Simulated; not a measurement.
The meitnerium anion Mt- inside a hard spherical wall (all orbitals vanish at R), configuration held at [Rn] 5f14 6d8 7s2 and not refilled when levels cross. Calculated with a radial shooting solver on a logarithmic mesh with Libxc functionals: scalar-relativistic Kohn-Sham, LDA (Slater exchange, VWN5 correlation), spin-unpolarised, spherical densities, finite nucleus; Fermi nuclear charge, rms radius 6.02 fm (estimated from 0.836 A^(1/3) + 0.57 fm). Eigenvalues in eV, with the zero of energy where the potential of the charges vanishes at infinity; a dash marks a level that is unbound or too diffuse for the functional's potential to be trusted. A positive occupied level is held by the wall or, in an anion where self-interaction has pushed it up, behind a barrier. The pressure on the wall is -dE/dV.

R (bohr)	E (hartree)	kinetic (hartree)	e(6p)	e(5f)	e(7s)	e(6d)	e(7p, empty)	e(7d, empty)	pressure (GPa)
20	-43568.9073	56325.426	-42.795	-41.930	-1.430	1.440	2.465	2.867	< 0.0001
15	-43568.9072	56325.426	-42.766	-41.901	-1.408	1.466	3.121	4.093	0.000522
8	-43568.8975	56325.483	-42.157	-41.281	-0.944	2.008	5.124	9.820	0.321
4	-43568.1109	56329.197	-32.244	-30.641	8.918	11.162	22.364	43.285	159
3.5	-43567.2850	56332.656	-26.938	-24.645	16.068	16.693	33.762	61.326	460
2.5	-43560.1573	56361.413	-2.754	3.092	62.476	46.517	101.93	154.01	6380

Cost: 6 timed runs behind this needed 0.18 to 0.25 s of wall time each (median 0.21 s), on one thread (processor not recorded).
